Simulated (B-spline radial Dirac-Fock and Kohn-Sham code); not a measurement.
Level of theory: ΔSCF Dirac-Fock with Breit, self-energy and vacuum polarisation, finite nucleus, configuration average; an atomic code on a B-spline grid. Correlation and solid-state effects are left out.

**Question.** An atom or ion in its tabulated ground configuration has these computed binding energies (the last is its least bound level). Which is it?

| level | binding energy (eV) |
| --- | --- |
| 2s | 28140.0 |
| 2p1/2 | 27246.1 |
| 2p3/2 | 22307.7 |
| 3s | 9350.0 |
| 3p1/2 | 8952.0 |
| 4p1/2 | 4046.5 |
| 4d | 3343.8 |

**Answer.** Bk⁵⁴⁺: Z = 97 with 43 electrons, [Kr] 4d7.

**Question.** Identify the element and charge state from the binding energies below (tabulated ground configuration; the least bound level is included).

```
level  binding energy (eV)
   1s             169846.6
   2s              37848.0
   3s              13501.6
3p3/2              11071.6
3d3/2              10417.9
   4s               6571.0
   4p               5913.1
```

**Answer.** Sg⁷³⁺: Z = 106 with 33 electrons, [Ar] 3d10 4s2 4p3. The hydrogen-like estimate √(E/Ry) = 111.7 for the K level lies 5.7 above Z (screening lowers it, relativity raises it); the outermost level, at 5913.1 eV, fixes the charge.
